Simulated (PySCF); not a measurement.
Compound: SnH2Me(OiPr), C4H12OSn.
Bonds: Sn1–C4, Sn1–O8, O8–C9, C9–C10, C9–C11. Hydrogens: H2, H3 on Sn1; H5, H6, H7 on C4; H12 on C9; H13, H14, H15 on C10; H16, H17, H18 on C11.

Method: PBE0-D3(BJ)/def2-SVP geometry optimisation, gas phase, def2 core potentials past Kr in PySCF; density fitting, grid level 1; the optimiser is geomeTRIC in internal coordinates, started from a GFN2-xTB structure with every atom displaced at random (about 0.03 Å).

Geometry at step 0:
```
atom  x, y, z in Å
Sn1     0.5795    1.6398    0.6378
H2      0.3735    1.4735    2.2973
H3      2.1210    1.8708    0.2796
C4     -0.7018    3.1795   -0.2469
H5     -1.8331    2.8795   -0.0316
H6     -0.6874    3.1877   -1.3210
H7     -0.5642    4.1565    0.1527
O8     -0.1055    0.1289   -0.3248
C9      0.3688   -1.1684   -0.2989
C10    -0.5919   -2.0202   -1.1780
C11     0.5101   -1.8054    1.0542
H12     1.3764   -1.1620   -0.8286
H13    -1.6400   -2.0243   -0.7511
H14    -0.2487   -3.0123   -1.3161
H15    -0.7171   -1.5784   -2.1809
H16     1.2676   -1.1857    1.6223
H17    -0.4095   -1.7337    1.5459
H18     0.8461   -2.8088    0.9657
```

**Question.** What forces act on the atoms?

**Answer.** 
```csv
atom,Fx (eV/Å),Fy (eV/Å),Fz (eV/Å)
Sn1,-1.697,1.978,0.316
H2,-0.155,-0.087,0.540
H3,2.054,0.200,-0.485
C4,-2.664,-2.163,1.056
H5,2.197,0.496,-0.110
H6,0.525,0.009,-0.919
H7,0.326,1.161,0.449
O8,-0.992,-0.954,-0.312
C9,0.177,-1.067,-2.253
C10,-1.067,1.958,0.385
C11,2.126,2.401,-0.281
H12,-0.538,-0.333,0.451
H13,0.943,-0.089,-0.070
H14,0.496,-1.510,-0.010
H15,0.224,0.127,0.091
H16,-0.518,-0.769,-0.094
H17,-1.874,-0.091,1.191
H18,0.436,-1.267,0.055
```

The largest, 3.59 eV/Å, acts on C4; the rms over all components is 1.121 eV/Å. The forces sum to zero within rounding, as they must for an isolated molecule in no field.

**Question.** Give the force on C4 in Eh/bohr and in nN.

**Answer.** 3.590 eV/Å ÷ 51.422 = 0.06982 Eh/bohr, and 3.590 eV/Å × 1.602 = 5.75 nN.

**Question.** How far is this geometry from the end of the optimisation?

**Answer.** 0.695 eV above it, and 0.202 Å rms away after alignment. The bonds farthest from their final lengths, with half the difference of the two atoms' forces along the bond (positive lengthens):

```
   bond  now (Å)  final (Å)  force along bond (eV/Å)
 Sn1–H3    1.599      1.721                    +1.77
  C4–H5    1.190      1.099                    -2.75
 Sn1–O8    1.918      1.996                    +1.19
C11–H17    1.045      1.102                    +2.02
 Sn1–C4    2.190      2.136                    -1.32
C10–H14    1.059      1.101                    +1.90
```

The angle farthest from its final value is H5–C4–H6, 101.3° against 109.1°.

Of the 6 listed bonds off by 0.010 Å or more, this force points towards the final length in 6.

What follows is the cost of the whole optimisation. Time: 6.2 min; peak memory 0.63 GiB. Hardware: one thread, AMD EPYC (x86_64), no GPU, on a shared host.
